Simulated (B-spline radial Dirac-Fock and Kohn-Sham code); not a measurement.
# Compton profile of Np³¹⁺

System: the Np³¹⁺ ion in the configuration [Kr] 4d10 4f14 5s2.

Level of theory: the impulse approximation on Dirac-Fock densities; a radial finite-basis atomic code. pz is in atomic units of momentum; subshell profiles are per electron, for a selection of subshells; open shells are spread over both j values by their weights.

```
 pz   J total   J 3d3/2   J 3d5/2   J 4d3/2   J 5s1/2
  0     2.989    0.0239    0.0248    0.0565     0.196
0.3     2.979    0.0239    0.0248    0.0565     0.192
0.4     2.972    0.0239    0.0248    0.0565     0.189
0.5     2.963    0.0239    0.0248    0.0565     0.185
0.6     2.951    0.0239    0.0248    0.0565     0.180
0.8     2.924    0.0239    0.0248    0.0565     0.169
  1     2.891    0.0239    0.0248    0.0565     0.156
1.2     2.854    0.0239    0.0248    0.0565     0.141
1.4     2.814    0.0239    0.0248    0.0565     0.126
1.6     2.772    0.0239    0.0248    0.0565     0.110
1.8     2.729    0.0239    0.0248    0.0564    0.0950
  2     2.688    0.0239    0.0248    0.0564    0.0811
2.5     2.589    0.0239    0.0248    0.0562    0.0532
  3     2.503    0.0239    0.0248    0.0559    0.0365
  4     2.342    0.0239    0.0248    0.0539    0.0274
  5     2.155    0.0239    0.0247    0.0498    0.0265
  7     1.681    0.0236    0.0244    0.0352    0.0126
 10     1.067    0.0224    0.0230    0.0133   0.00388
 15    0.5411    0.0174    0.0174   0.00261   0.00203
 20    0.3089    0.0111    0.0107   0.00230  0.000457
 30    0.1252   0.00330   0.00295   0.00106  0.000298
 40   0.06039  0.000880  0.000729  0.000306  8.81e-05
 60   0.01995  7.82e-05  5.62e-05  2.73e-05  1.16e-05
100  0.004782  2.07e-06  1.11e-06    < 1e-6  7.56e-06
```

J(0) = 2.989. The 5s1/2 subshell gives the largest part, 13 %.

Mean momentum ⟨p⟩ by subshell (a.u.): 1s1/2 114, 2s1/2 40.4, 2p1/2 52.4, 2p3/2 41.9, 3s1/2 20.0, 3p1/2 23.8, 3p3/2 20.7, 3d3/2 24.8, 3d5/2 23.9, 4s1/2 10.8, 4p1/2 12.2, 4p3/2 10.9, 4d3/2 12.3, 4d5/2 12.0, 4f5/2 13.2, 4f7/2 13.0, 5s1/2 6.30.

Values without a named source are computed, but for edge energies of neutral atoms, which are taken from tables.
